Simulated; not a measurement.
Relaxation path of O4W (start arrangement: square pyramid, atoms in the order W-O-O-O-O). Method: PBE0-D3(BJ)/def2-TZVP with def2 ECPs, restricted as run.

```xyz
5

W      1.1557     0.0000    -0.2321
O      0.0000     1.1557    -0.2321
O     -1.1557     0.0000    -0.2321
O      0.0000    -1.1557    -0.2321
O      0.0000     0.0000     0.9284
```
Charge 0, spin multiplicity 1.

Energy above the end point at the optimiser's evaluations (trial steps that it rejected included):

```csv
evaluation,kcal/mol
1,457.08
2,281.15
4,170.28
5,87.76
6,35.24
7,11.53
9,1.21
10,0.56
11,0.06
12,0.01
14,0.00
15,0.00
```

Distances along the way (Å):

```
evaluation  O3–O5
----------  -----
1            1.64
3            1.72
6            1.59
9            1.51
12           1.49
15           1.49
```

Outcome: the atoms rearrange to a network that is three-dimensional, 5 bonds (2 O with 1 neighbour, 2 O with 2 neighbours, 1 W with 4 neighbours); minimum (C2v). Spin–orbit coupling is left out, which matters for heavy atoms. The multiplicity was held at 1; other spin states were not compared, and one may lie lower.
